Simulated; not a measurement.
`B/C(=C\C)N=C`. Charge 0, multiplicity 1.

```xyz
14

B    -0.848    1.186    0.372
C     0.146    0.202   -0.259
C    -0.012   -1.142   -0.193
C    -0.985   -1.918    0.608
N     1.222    0.619   -1.087
C     1.814    1.701   -0.825
H    -1.721    0.807    1.092
H    -0.796    2.353    0.112
H     0.677   -1.730   -0.800
H    -1.596   -2.545   -0.051
H    -1.640   -1.292    1.209
H    -0.451   -2.610    1.269
H     1.555    2.350    0.020
H     2.635    2.019   -1.466
```

(1) List the harmonic frequencies (cm⁻¹, unscaled) at PBE0-D4/def2-TZVP. (Best estimate.)

(2) Is this a minimum?

(3) Give the ideal-gas thermochemistry at 298.15 K and 1 bar (rigid rotor, harmonic oscillator; point group C1, symmetry number 1).

(4) And at 400, 500, 600, 800 and 1000 K?

Results:

(1) The program gave: 97, 154, 239, 255, 292, 334, 376, 491, 524, 736, 775, 853, 909, 999, 1007, 1061, 1074, 1113, 1181, 1228, 1255, 1385, 1398, 1460, 1468, 1489, 1653, 1739, 2593, 2669, 3032, 3038, 3084, 3134, 3158, 3175.

(2) Yes, all 36 modes are real.

(3) Zero-point energy 295.7 kJ/mol; H(298) − E = 317.3 kJ/mol; entropy 342.3 J/(mol·K), of which translation 163.7, rotation 111.5, vibration 67.2; G(298) − E = 215.3 kJ/mol. Modes under 100 cm⁻¹ are hindered rotations or soft bends, so the harmonic entropy is rough.

(4) 
```json
{"T (K)": "400", "H − E (kJ/mol)": "330.7", "S (J/mol/K)": "380.6", "G − E (kJ/mol)": "178.5"}
{"T (K)": "500", "H − E (kJ/mol)": "346.5", "S (J/mol/K)": "415.7", "G − E (kJ/mol)": "138.6"}
{"T (K)": "600", "H − E (kJ/mol)": "364.6", "S (J/mol/K)": "448.6", "G − E (kJ/mol)": "95.4"}
{"T (K)": "800", "H − E (kJ/mol)": "406.2", "S (J/mol/K)": "508.3", "G − E (kJ/mol)": "-0.4"}
{"T (K)": "1000", "H − E (kJ/mol)": "453.4", "S (J/mol/K)": "560.9", "G − E (kJ/mol)": "-107.5"}
```

Wall-clock times of runs on this molecule (14 atoms): PBE0-D4/def2-TZVP relaxation, 24 s; PBE0-D4/def2-TZVP vibrational analysis, 3.6 min. They ran on 4 threads of Intel Xeon Platinum 8559C (where recorded). Some hosts were shared, so the times are rough. The program was a development build.
